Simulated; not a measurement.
Harmonic frequencies (cm⁻¹) at PBE0-D4/def2-TZVP from the program: 20, 31, 67, 298, 305, 419, 595, 728, 733, 835, 844, 908, 955, 956, 972, 984, 1175, 2242, 2246, 2254, 2340.

Each molecule was computed in one conformer, which needn't be the lowest.

(1) Which molecule is it?
A. `O[SiH](F)[SiH2]F`
B. `O[Si](F)(F)[SiH3]`
C. `F[SiH](F)O[SiH3]`
D. `F[SiH2]O[SiH2]F`

Answers

(1) C.

Wall-clock times of runs on species here: PBE0-D4/def2-TZVP vibrational analysis (4 runs), 34 s to 2.6 min each. They ran on 2 to 4 threads of various AMD EPYC, Arm Neoverse and Intel Xeon processors (where recorded), plus one NVIDIA H100 GPU for one of the runs. Some shared hosts and GPUs; development build.
